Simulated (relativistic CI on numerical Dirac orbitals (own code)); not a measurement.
## Radial parameters of Fl104+

Computed by Dirac-Coulomb-Breit CI, KLI orbitals optimised for each configuration, QED by a radiative potential, unscaled Slater integrals (own radial code, finite nucleus).

Slater integrals F^k, G^k are unscaled and averaged over j, outside the closed core 1s2; ζ comes from projecting the Hamiltonian with its Breit term on Σ l·s of the shell.

- 2s2 2p5 3s: ζ(2p) = 6.5625e+07, G^1(2p,3s) = 294640 cm⁻¹; <r>(2p) = 0.03826, <r^2>(2p) = 0.001861, <r>(3s) = 0.0965, <r^2>(3s) = 0.01082 (bohr units).
- 2s2 2p5 3p: ζ(2p) = 6.5645e+07, F^2(2p,3p) = 696840, G^0(2p,3p) = 334710, G^2(2p,3p) = 320950, ζ(3p) = 1.8653e+07 cm⁻¹; <r>(2p) = 0.03826, <r^2>(2p) = 0.001861, <r>(3p) = 0.1015, <r^2>(3p) = 0.01216 (bohr units).
- 2s2 2p5 3d: ζ(2p) = 6.5706e+07, F^2(2p,3d) = 789060, G^1(2p,3d) = 708030, G^3(2p,3d) = 407170, ζ(3d) = 2.0307e+06 cm⁻¹; <r>(2p) = 0.03826, <r^2>(2p) = 0.001861, <r>(3d) = 0.09384, <r^2>(3d) = 0.01017 (bohr units).

Averages of the first 10 configurations, taken without configuration mixing, which lowers the lowest level and can move excited configurations by several eV; other configurations of the list can lie among them:

```
Configuration  Parity  States  Average energy above the lowest level (eV)
      2s2 2p6    even       1                                         3.8
   2s2 2p5 3s     odd      12                                     22803.7
   2s2 2p5 3p    even      36                                     25394.5
   2s2 2p5 3d     odd      60                                     27209.9
    2s 2p6 3s    even       4                                     31847.0
   2s2 2p5 4s     odd      12                                     32988.1
   2s2 2p5 4p    even      36                                     34040.0
  2s2 2p4 3s2    even      15                                     45830.4
    2s 2p6 3p     odd      12                                     34422.6
   2s2 2p5 4d     odd      60                                     34780.2
```

Time and hardware: the calculation behind this took 0.68 s on one thread (processor not recorded).
